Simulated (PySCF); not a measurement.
**Deuteron quadrupole couplings in `C#[C][GeH2][SiH3]`**

Compound: C2H6GeSi.
Atom-mapped SMILES: `[CH:1]#[C:2][GeH2:3][SiH3:4]` (hydrogens: H5 on C1; H6, H7 on Ge3; H8, H9, H10 on Si4)

Structure used (PBE0-D3(BJ)/def2-SVP), in Å, numbered top down from 1:
```xyz
10
C2H6GeSi angstrom
C      2.046   -1.882    0.859
C      1.548   -0.872    0.399
Ge     0.692    0.677   -0.304
Si    -1.655    0.437    0.030
H      2.494   -2.772    1.263
H      1.044    0.781   -1.798
H      1.249    1.906    0.434
H     -2.120   -0.831   -0.607
H     -1.949    0.395    1.494
H     -2.379    1.591   -0.584
```

Level: PBE0/pcSseg-1 (PySCF, non-relativistic); Q(2H) = 0.00286 b; rigid geometry, the same for H and D, with no vibrational averaging.

Question: Rank these positions by the coupling χzz of a deuteron there, largest first.
A. H9 (Si–H hydrogen)
B. H6 (Ge–H hydrogen)
C. H5 (alkyne hydrogen)

Answer: C (228 kHz), A (95 kHz), B (90 kHz).

Q: Tabulate Vzz, the asymmetry η and χzz = 234.96 MHz × Q × Vzz for every hydrogen position.

A: 
```
atom  bonded to  bond length (Å)  Vzz (au)     η  χzz (kHz)
  H5         C1            1.076    0.3393  0.00        228
  H6        Ge3            1.539    0.1337  0.02         90
  H7        Ge3            1.539    0.1338  0.02         90
  H8        Si4            1.493    0.1417  0.01         95
  H9        Si4            1.494    0.1416  0.01         95
 H10        Si4            1.495    0.1408  0.00         95
```

Q: Average by the element that carries the hydrogen.

A: on C: 228 kHz over 1 position, mean bond length 1.076 Å; on Ge: 90 kHz over 2 positions, mean bond length 1.539 Å; on Si: 95 kHz over 3 positions, mean bond length 1.494 Å.

Isolated species at its PBE0-D3(BJ)/def2-SVP geometry, gas phase. The calculation is non-relativistic, for germanium too. With a basis this small, the couplings can be 20 % off.

The run behind these numbers computed NMR shieldings as well. On an x86-64 server with one thread, on a shared host, this took 7.2 s wall.
